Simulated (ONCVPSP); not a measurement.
**Debugging a pseudopotential input (Am, ONCVPSP 4.0.1)**

Command:

```bash
oncvpsp.x < Am.dat > Am.out
```

Input:

```
# ATOM AND REFERENCE CONFIGURATION
# atsym  z   nc   nv     iexc    psfile
  Am 95.00   13    4        4      upf
#
#   n    l    f
    1    0    2.00
    2    0    2.00
    2    1    6.00
    3    0    2.00
    3    1    6.00
    3    2   10.00
    4    0    2.00
    4    1    6.00
    4    2   10.00
    4    3   14.00
    5    0    2.00
    5    1    6.00
    5    2   10.00
    5    3    7.00
    6    0    2.00
    6    1    6.00
    7    0    1.50
#
# PSEUDOPOTENTIAL AND OPTIMIZATION
# lmax
    3
#
#   l,   rc,      ep,       ncon, nbas, qcut
    0    2.65    0.00    4    8    3.50
    1    1.75    0.00    5    8    4.30
    2    2.05    0.07    5    8    4.70
    3    0.10    0.00    5   10   12.80
#
# LOCAL POTENTIAL
# lloc, lpopt,  rc(5),   dvloc0
    4    5    1.50   -1.00
#
# VANDERBILT-KLEINMAN-BYLANDER PROJECTORs
# l, nproj, debl
    0    2    3.60
    1    2    3.00
    2    2    1.40
    3    2    2.80
#
# MODEL CORE CHARGE
# icmod, fcfact, rcfact
    3    4.25    1.60
#
# LOG DERIVATIVE ANALYSIS
# epsh1, epsh2, depsh
   -3.00    5.00    0.02
#
# OUTPUT GRID
# rlmax, drl
    6.00    0.01
#
# TEST CONFIGURATIONS
# ncnf
    4
# nvcnf
#   n    l    f
    4
    5    3    7.00
    6    0    2.00
    6    1    6.00
    7    0    2.00
#
    4
    5    3    7.00
    6    0    2.00
    6    1    6.00
    7    0    1.00
#
    4
    5    3    7.00
    6    0    2.00
    6    1    6.00
    7    0    0.00
#
    5
    5    3    6.00
    6    0    2.00
    6    1    6.00
    7    0    2.00
    6    2    1.00
#
```

This is an input that runs to its end, with one change: rc of l = 3 set to 0.10 bohr. The unchanged file is no sound one. Note: ghosts flagged at negative energy: s at -18.1 eV; GHOST(+) flagged for p at 147.5 eV. A true bound ghost makes a file unfit for plane-wave use.

Question: How does the run end?

Answer: The program refuses the input: "test_data: rc < rc(lloc) for l = 3. Not allowed.".

```
ONCVPSP  (Optimized Norm-Conservinng Vanderbilt PSeudopotential)
scalar-relativistic version 4.0.1

test_data: rc < rc(lloc) for l = 3.  Not allowed.
ERROR: test_data found   1 ERROR; stopping
```
